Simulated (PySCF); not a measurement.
Isomers of C9H11F.

All values: PBE0/pcSseg-1 (PySCF) at GFN2-xTB geometries, gas phase, one conformer each.

Problem. Rank by the lowest Hirshfeld charge on any atom, highest value first.
A. `[CH2:1]=[CH:2][C:3]1=[CH:4][C:5]([CH2:6][F:7])=[CH:8][CH2:9][CH2:10]1` with C1–C2–C3–C4 174°, C4–C5–C6–F7 178°, C3–C4–C5–C6 166°, C5–C8–C9–C10 32°, C8–C9–C10–C3 -45°, C2–C3–C10–C9 -153°
B. `[CH2:1]=[C:2]([F:3])[C:4](=[CH2:5])[C:6]#[C:7][CH:8]([CH3:9])[CH3:10]` with C1–C2–C4–C5 180°
C. `[CH2:1]=[CH:2][C:3]1=[CH:4][C:5]([CH3:6])=[CH:7][C@@H:8]([F:9])[CH2:10]1` with C1–C2–C3–C4 175°, C3–C4–C5–C6 169°, C5–C7–C8–F9 -94°, C7–C8–C10–C3 -36°, C2–C3–C10–C8 -159°

Solution. A (-0.111 e), B (-0.125 e), C (-0.140 e).

Problem. Rank by dipole moment, lowest first.
A. `[CH2:1]=[C:2]([F:3])[C:4](=[CH2:5])[C:6]#[C:7][CH:8]([CH3:9])[CH3:10]` with C1–C2–C4–C5 180°
B. `[CH2:1]=[CH:2][CH2:3][C:4]1=[CH:5][CH:6]=[CH:7][C@@:8]1([CH3:9])[F:10]` with C1–C2–C3–C4 117°, C2–C3–C4–C5 -12°
C. `[CH3:1][C@@:2]1([F:3])[CH:4]=[CH:5][CH:6]=[C:7]1[CH:8]1[CH2:9][CH2:10]1` with C6–C7–C8–C9 -25°
D. `[CH2:1]=[CH:2][C:3]1=[CH:4][C:5]([CH3:6])=[CH:7][C@@H:8]([F:9])[CH2:10]1` with C1–C2–C3–C4 175°, C3–C4–C5–C6 169°, C5–C7–C8–F9 -94°, C7–C8–C10–C3 -36°, C2–C3–C10–C8 -159°
E. `[CH2:1]=[CH:2][C:3]1=[CH:4][C:5]([CH2:6][F:7])=[CH:8][CH2:9][CH2:10]1` with C1–C2–C3–C4 174°, C4–C5–C6–F7 178°, C3–C4–C5–C6 166°, C5–C8–C9–C10 32°, C8–C9–C10–C3 -45°, C2–C3–C10–C9 -153°
F. `[CH:1]#[C:2]/[C:3]([F:4])=[CH:5]/[C@H:6]([CH3:7])[C:8](=[CH2:9])[CH3:10]` with C3–C5–C6–C7 -121°, C5–C6–C8–C9 103°

Solution. F (1.20 D), E (1.51 D), B (1.67 D), C (1.91 D), D (2.08 D), A (2.33 D).

All values together:

| SMILES | μ (D) | HOMO (eV) | LUMO (eV) | lowest IAO charge (e) | highest IAO charge (e) | lowest Hirshfeld charge (e) | highest Hirshfeld charge (e) |
| --- | --- | --- | --- | --- | --- | --- | --- |
| C=CC1=CC(C)=C[C@@H](F)C1 | 2.08 | -6.23 | -1.56 | -0.424 (C) | +0.173 (C) | -0.140 (F) | +0.061 (C) |
| C=CC1=CC(CF)=CCC1 | 1.51 | -6.02 | -1.41 | -0.324 (C/F) | +0.158 (H) | -0.111 (F) | +0.047 (H) |
| C=C(F)C(=C)C#CC(C)C | 2.33 | -6.79 | -1.32 | -0.410 (C) | +0.297 (C) | -0.125 (C) | +0.088 (C) |
| C[C@@]1(F)C=CC=C1C1CC1 | 1.91 | -6.08 | -1.13 | -0.424 (C) | +0.309 (C) | -0.126 (C) | +0.103 (C) |
| C#C/C(F)=C/[C@H](C)C(=C)C | 1.20 | -7.01 | -0.94 | -0.424 (C) | +0.253 (C) | -0.120 (C) | +0.099 (H) |
| C=CCC1=CC=C[C@@]1(C)F | 1.67 | -6.41 | -1.15 | -0.426 (C) | +0.305 (C) | -0.126 (C) | +0.102 (C) |
| C#C/C(F)=C/[C@H](C)CC=C | 1.53 | -6.96 | -0.76 | -0.414 (C) | +0.259 (C) | -0.115 (C) | +0.098 (H) |

Conformers: `[CH2:1]=[CH:2][C:3]1=[CH:4][C:5]([CH3:6])=[CH:7][C@@H:8]([F:9])[CH2:10]1` with C1–C2–C3–C4 175°, C3–C4–C5–C6 169°, C5–C7–C8–F9 -94°, C7–C8–C10–C3 -36°, C2–C3–C10–C8 -159°; `[CH2:1]=[CH:2][C:3]1=[CH:4][C:5]([CH2:6][F:7])=[CH:8][CH2:9][CH2:10]1` with C1–C2–C3–C4 174°, C4–C5–C6–F7 178°, C3–C4–C5–C6 166°, C5–C8–C9–C10 32°, C8–C9–C10–C3 -45°, C2–C3–C10–C9 -153°; `[CH2:1]=[C:2]([F:3])[C:4](=[CH2:5])[C:6]#[C:7][CH:8]([CH3:9])[CH3:10]` with C1–C2–C4–C5 180°; `[CH3:1][C@@:2]1([F:3])[CH:4]=[CH:5][CH:6]=[C:7]1[CH:8]1[CH2:9][CH2:10]1` with C6–C7–C8–C9 -25°; `[CH:1]#[C:2]/[C:3]([F:4])=[CH:5]/[C@H:6]([CH3:7])[C:8](=[CH2:9])[CH3:10]` with C3–C5–C6–C7 -121°, C5–C6–C8–C9 103°; `[CH2:1]=[CH:2][CH2:3][C:4]1=[CH:5][CH:6]=[CH:7][C@@:8]1([CH3:9])[F:10]` with C1–C2–C3–C4 117°, C2–C3–C4–C5 -12°; `[CH:1]#[C:2]/[C:3]([F:4])=[CH:5]/[C@H:6]([CH3:7])[CH2:8][CH:9]=[CH2:10]` with C3–C5–C6–C7 -124°, C5–C6–C8–C9 -60°, C6–C8–C9–C10 119°.

Cost: 7 timed runs behind this (PBE0/pcSseg-1 NMR shielding; inputs of 21 atoms) took 45 s to 1.7 min of wall time each (median 55 s), on one thread of various Arm Neoverse processors. The hosts were shared with other jobs.
